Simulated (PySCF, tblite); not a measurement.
Isomers of C4H11F3N2Si. Level: GFN2-xTB in tblite, geometry and Hessian alike; calculated harmonic values, unscaled, isolated species. Against measured fundamentals such values can be off by several per cent, at times by over 20. Modes of hydrogen on silicon can be 10 to 20 % off. One conformer each.

Electronic energies: PBE0/pcSseg-1 single points on the GFN2-xTB geometries (PySCF, gas phase).

```
                    SMILES  electronic energy, lowest = 0 (kJ/mol)
C[C@H](CC(F)(F)F)[SiH](N)N                                     9.2
       CCN[SiH2]NCC(F)(F)F                                    97.4
       N[SiH2]NCCCC(F)(F)F                                    62.7
       NCC[SiH2]NCC(F)(F)F                                   149.9
      N[SiH](N)CCCC(F)(F)F                                     0.0
   CC(C)(N[SiH2]N)C(F)(F)F                                    47.1
    CN[Si@@H](C)NCC(F)(F)F                                    50.4
       N[SiH2]CCNCC(F)(F)F                                   146.7
    CCN[Si@@H](NC)C(F)(F)F                                   117.9
```

Task: How do GFN2-xTB zero-point energies change the relative energies?

Result: 
| SMILES | ZPE (kJ/mol) | of it from modes above 1550 cm⁻¹ | electronic (kJ/mol) | with ZPE, lowest = 0 (kJ/mol) | lowest mode (cm⁻¹) | rings |
| --- | --- | --- | --- | --- | --- | --- |
| N[SiH](N)CCCC(F)(F)F | 410.8 | 204.2 | 0.0 | 0.0 | 22 | 0 |
| C[C@H](CC(F)(F)F)[SiH](N)N | 411.8 | 204.5 | 9.2 | 10.3 | 40 | 0 |
| CC(C)(N[SiH2]N)C(F)(F)F | 405.1 | 198.5 | 47.1 | 41.4 | 35 | 0 |
| CN[Si@@H](C)NCC(F)(F)F | 410.4 | 197.9 | 50.4 | 50.0 | 27 | 0 |
| N[SiH2]NCCCC(F)(F)F | 408.0 | 195.6 | 62.7 | 59.9 | 24 | 0 |
| CCN[SiH2]NCC(F)(F)F | 406.6 | 192.0 | 97.4 | 93.3 | 28 | 0 |
| CCN[Si@@H](NC)C(F)(F)F | 411.9 | 197.9 | 117.9 | 119.1 | 15 | 0 |
| N[SiH2]CCNCC(F)(F)F | 406.2 | 194.8 | 146.7 | 142.2 | 18 | 0 |
| NCC[SiH2]NCC(F)(F)F | 408.4 | 203.7 | 149.9 | 147.4 | 21 | 0 |

The zero-point energies span 6.8 kJ/mol, from `CC(C)(N[SiH2]N)C(F)(F)F` to `CCN[Si@@H](NC)C(F)(F)F`. The order is unchanged.

Task: And how do the electronic energies of GFN2-xTB itself compare?

Result: `N[SiH](N)CCCC(F)(F)F` 55.6; `C[C@H](CC(F)(F)F)[SiH](N)N` 48.7; `CC(C)(N[SiH2]N)C(F)(F)F` 0.0; `CN[Si@@H](C)NCC(F)(F)F` 60.5; `N[SiH2]NCCCC(F)(F)F` 22.4; `CCN[SiH2]NCC(F)(F)F` 24.7; `CCN[Si@@H](NC)C(F)(F)F` 50.4; `N[SiH2]CCNCC(F)(F)F` 130.3; `NCC[SiH2]NCC(F)(F)F` 131.1 kJ/mol, lowest = 0. Against the energies above, taken from the same isomer `N[SiH](N)CCCC(F)(F)F`, the largest difference is 128.3 kJ/mol.

Task: What do entropy and thermal enthalpy add at 298.15 K and 1 bar (rigid rotor, harmonic oscillator, one conformer each)?

Result: 
```csv
SMILES,point group,symmetry number,S (J/(mol K)),H − H(0) (kJ/mol),ZPE + H − H(0) − TS (kJ/mol)
C[C@H](CC(F)(F)F)[SiH](N)N,C1,1,472.2,37.24,308.3
CC(C)(N[SiH2]N)C(F)(F)F,C1,1,466.7,36.74,302.7
CN[Si@@H](C)NCC(F)(F)F,C1,1,490.2,37.63,301.9
CCN[SiH2]NCC(F)(F)F,C1,1,495.0,36.99,296.0
```

Not tabulated: `N[SiH](N)CCCC(F)(F)F` (lowest mode only 22 cm⁻¹); `N[SiH2]NCCCC(F)(F)F` (lowest mode only 24 cm⁻¹); `CCN[Si@@H](NC)C(F)(F)F` (lowest mode only 15 cm⁻¹); `N[SiH2]CCNCC(F)(F)F` (lowest mode only 18 cm⁻¹); `NCC[SiH2]NCC(F)(F)F` (lowest mode only 21 cm⁻¹).

Wall time of the runs with 21 atoms in the input: PBE0/pcSseg-1 NMR shielding in PySCF (9 runs), 69 to 96 s each. They ran on one thread of Intel Xeon Platinum 8259CL. The hosts were shared, so the times are rough.
